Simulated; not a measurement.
**Vertical ionisation from total energies**

System: benzoquinone (C6H4O2), singlet, at a GFN2-xTB geometry. Level: CAM-B3LYP/6-31G*. Sums are taken with unrounded values, so a last digit can differ.

Total energies at one geometry, open shells unrestricted:

| state | E (Eh) |
|---|---|
| charge +0, multiplicity 1 | -381.26778 |
| charge +1, multiplicity 2 | -380.90474 |
| charge +0, multiplicity 3 | -381.18353 |

**Question.** Work out the vertical ionisation energy, the singlet-triplet gap.

**Answer.** IP = E(+1) - E(0) = 0.36303 Eh × 27.2114 eV/Eh = 9.88 eV. The triplet lies 0.08425 Eh = 2.29 eV above the singlet. All are values of this method in this basis, for the states on which the SCF converged; none is measured.
